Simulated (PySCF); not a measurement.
**C₆ coefficients of unlike pairs at UHF**

Calculated with PySCF 2.14 from the dipole response of each species, C₆(A,B) = (3/π) ∫ α_A(iu) α_B(iu) du, in atomic units, from isotropic polarisabilities. For ions this is the dispersion term alone; charge-induced terms of lower order in 1/R come first.

```tsv
species	configuration	basis	relativity	α (bohr³)	C₆ (like pair)
Fe	[Ar] 3d6 4s2 (5D)	x2c-QZVPPall with one added diffuse shell each of s, p, d, f, g type (12s8p6d5f3g)	spin-free X2C	82.03	781.1
Rn⁺	[Xe] 4f14 5d10 6s2 6p5 (2P)	aug-cc-pVQZ-PP with one added diffuse shell each of s, p, d, f, g type with ECP60MDF (8s8p6d4f3g)	core potential	21.61	217.0
Ge	[Ar] 3d10 4s2 4p2 (3P)	aug-cc-pVTZ-PP with ECP10MDF (6s5p4d2f)	core potential	41.27	361.0
Co	[Ar] 3d7 4s2 (4F)	aug-cc-pVTZ with one added diffuse shell each of s, p, d, f, g type (9s8p6d4f3g)	none	73.75	681.7
```

Problem. Estimate C₆ for Rn⁺ with Fe.

Solution. The integral gives 346.4. The combination rule 2 C_A C_B / (C_A α_B/α_A + C_B α_A/α_B) gives 329.3 and the geometric mean 411.7.

No spin-orbit coupling is included.

The other pairs:

```csv
pair,C₆
"Co, Fe",729.2
"Co, Ge",482.6
"Ge, Rn⁺",261.9
"Co, Rn⁺",327.4
"Ge, Fe",513.9
```
